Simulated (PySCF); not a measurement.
Intended: thiooxirane (C₂H₄S), singlet, at a GFN2-xTB geometry, MP2/STO-3G (PySCF).

The PySCF input:
```python
from pyscf import gto, scf, mp

mol = gto.M(
    atom='''
C     0.01173100   -0.72708757   -0.79850692
S     0.00262325   -0.01384904    0.85337863
C    -0.01656607    0.75261357   -0.77440663
H    -0.88881533   -1.25980956   -1.07214441
H     0.93050588   -1.22493589   -1.07717098
H     0.88233454    1.29402388   -1.03614401
H    -0.93698668    1.25915021   -1.03111744
''',
    basis='sto-3g',
    verbose=4,
    spin=1,
)

mf = scf.RHF(mol)
mf.kernel()

pt = mp.MP2(mf)
pt.kernel()
print('E(MP2) = %.10f' % pt.e_tot)
```

It wrote (shortened):

```
Traceback (most recent call last):
  File "input.py", line 3, in <module>
  File "site-packages/pyscf/gto/mole.py", line 119, in M
  File "site-packages/pyscf/gto/mole.py", line 2604, in build
  File "site-packages/pyscf/gto/mole.py", line 2392, in nelec
RuntimeError: Electron number 32 and spin 1 are not consistent
Note mol.spin = 2S = Nalpha - Nbeta, not 2S+1
```

### Question
Find the mistake and give the fix.

### Answer
spin was given the multiplicity 2S+1, but PySCF reads 2S. The program stops before any SCF cycle: `RuntimeError: Electron number 32 and spin 1 are not consistent`. Mend: spin=0.
```diff
     basis='sto-3g',
-    spin=1,
 )
```
The mended run converges to -470.41266 Eh.
